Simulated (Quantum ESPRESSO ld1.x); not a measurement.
Question: All-electron atom: the protactinium ion Pa11+ in [Hg] (the NIST ground configuration). All-electron calculation, scalar-relativistic Kohn-Sham, LDA (Slater exchange, VWN5 correlation), spin-polarised, spherical densities, point nucleus. Program: ld1.x of Quantum ESPRESSO 7.5. Some entries of the table are withheld. Estimate them.

orbital  occ.  eigenvalue (eV)  r(max) (bohr)
1s          2          -113131            (1)
2s          2         -21195.2          0.049
2p          6         -17696.7          0.042
3s          2         -5449.59          0.139
3p          6         -4476.27          0.141
3d         10         -3619.07          0.116
4s          2         -1495.26          0.309
4p          6         -1177.11          0.329
4d         10         -852.863          0.335
4f         14         -507.303          0.290
5s          2         -449.913          0.645
5p          6         -350.887            (2)
5d         10         -244.840          0.807
6s          2              (3)           1.30
6p          0         -152.389            (4)
7s          0         -100.442            (5)

Answer: 
(1) 1s r(max) (bohr): 0.0083
(2) 5p r(max) (bohr): 0.715
(3) 6s eigenvalue (eV): -183.737
(4) 6p r(max) (bohr): 1.48
(5) 7s r(max) (bohr): 2.36

Time and hardware: the run behind this took 0.93 s on one thread (processor not recorded).
